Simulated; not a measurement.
C2H7OSi can be A, `C[Si](C)O`•, or B, `[CH2][SiH2]OC`•.

Isolated molecules relaxed with PBE0-D4/def2-TZVP; ΔE leaves out vibrations. CCSD(T)/CBS adds triple-zeta CCSD(T) − MP2 to the extrapolated MP2 energy (def2 sets, frozen cores). Functionals use def2-TZVPP. B3LYP here is the variant with VWN-RPA as its local correlation; programs differ in this. No spin–orbit coupling; open shells (•) take unrestricted orbitals. Each species was taken in one conformer, which may not be the lowest.

(1) Which isomer does CCSD(T)/CBS put lower? Give the gap. (Best estimate.)

(2) Give E(B) − E(A) in kcal/mol with B3LYP, B2PLYP, PBE0-D4, r2SCAN-D4, PBE-D4, HF/def2-TZVPP, CCSD/def2-TZVPP. (Estimate.)

(3) Does the order hold for the free energy at 298.15 K (harmonic terms from PBE0-D4)? (An estimate is asked.)

Largest T1 diagnostic: 0.012.

Answers

(1) The program gave: A, by 34.4 kcal/mol.

(2) Computed: B3LYP 32.2, B2PLYP 33.2, PBE0-D4 36.2, r2SCAN-D4 34.7, PBE-D4 37.9, HF/def2-TZVPP 22.4, CCSD/def2-TZVPP 31.9. None reverses the order clearly.

(3) The program gave: Yes: G(B) − G(A) = +30.2 kcal/mol, for one conformer each. Modes under 60 cm⁻¹, often nearly free rotors, make the harmonic entropy too high.

From BLYP to BHLYP (50 % exact exchange), in def2-TZVPP and without D4, E(B) − E(A) moves by −3.6 kcal/mol. Leaving LDA and LC-ωPBE aside and taking each functional with its dispersion term where it has one, the values, not all of them listed here, spread over 8.1 kcal/mol, from BHLYP-D4 to PBE-D4. LDA lies +3.8 kcal/mol from PBE without D4.

Wall times of runs on species here (11 atoms): PBE-D4/def2-TZVPP single point (2 runs), 1.5 to 2.8 s each; PBE0-D4/def2-TZVPP single point (2 runs), 1.9 to 3.7 s each; PBE0-D4/def2-TZVP relaxation (2 runs), 10 to 22 s each; CCSD(T)/def2-TZVPP single point (2 runs), 3.3 to 15 min each. They ran on 4 threads of Arm Neoverse V2 or Intel Xeon 6985P-C. The hosts were shared, and the program was a development build.
